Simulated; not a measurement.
Results of a calculation; reference values are marked as such.
Initial-state core-level shifts of the plutonium ion Pu+ when its valence configuration changes from [Rn] 5f6 7s1. Level of theory: Dirac Kohn-Sham, PBE, spin-unpolarised, spherical densities, finite nucleus; open shells fill j = l - 1/2 first; Fermi nuclear charge, rms radius 5.8948 fm (a radial shooting solver on a logarithmic mesh with Libxc functionals). Shifts are changes of the shell-averaged eigenvalues in eV (positive: less bound); the change of the density at the nucleus, which sets a Mossbauer isomer shift, is in e/bohr^3, on a base of 7.245e+06.

| valence | 3s | 3d | 4p | 5s | density at nucleus |
|---|---|---|---|---|---|
| 5f6 7p1 | -0.981 | -0.981 | -0.985 | -0.986 | -177.1 |
| 5f5 6d1 7s1 | -4.689 | -4.674 | -4.645 | -4.594 | +117.3 |
| 5f7 | +4.363 | +4.355 | +4.368 | +4.393 | -258.0 |
| 5f5 7s1 7p1 | -7.174 | -7.165 | -7.128 | -7.076 | +167.8 |
| 5f3 6d3 7s1 | -15.681 | -15.624 | -15.446 | -15.106 | +402.3 |
| 5f6.5 7s0.5 | +2.424 | +2.419 | +2.423 | +2.432 | -140.9 |
| 5f5.5 7s1.5 | -2.940 | -2.936 | -2.921 | -2.904 | +169.5 |
| 5f5.5 6d0.5 7s1 | -2.261 | -2.254 | -2.243 | -2.224 | +56.0 |
| 5f4 7s1 7p2 | -15.326 | -15.306 | -15.187 | -14.998 | +380.5 |

Run times: 10 timed runs behind this needed 0.26 to 0.28 s of wall time each (median 0.28 s), on one thread (processor not recorded).
